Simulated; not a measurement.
```xyz
8

B     0.165    1.205   -0.957
N     0.225    0.147   -0.102
C     0.319   -0.811    0.676
O    -0.713   -1.518    1.169
H     0.195    1.004   -2.139
H     0.074    2.314   -0.512
H     1.265   -1.195    1.056
H    -1.530   -1.147    0.809
```

Charge 0, multiplicity 1.

(1) List the ωB97M-V/def2-TZVPP orbital energies in eV (the Gaussian-basis code of the program). (An estimate is asked.)

Answers

(1) The calculation gave: Occupied: -527.58, -394.77, -284.82, -187.62, -33.41, -28.25, -21.58, -19.38, -17.00, -15.21, -14.69, -13.81, -12.88, -10.81, -10.05. Lowest empty: 1.65, 2.18, 2.22, 3.38, 3.68, 3.88, 4.37, 5.50.

Wall times of runs on this molecule (8 atoms): B97M-V/def2-TZVPP single point, 11 s; wB97M-V/def2-TZVPP single point, 14 s. They ran on 2 threads of Arm Neoverse N1. The hosts were shared with other jobs. The program was a development build.
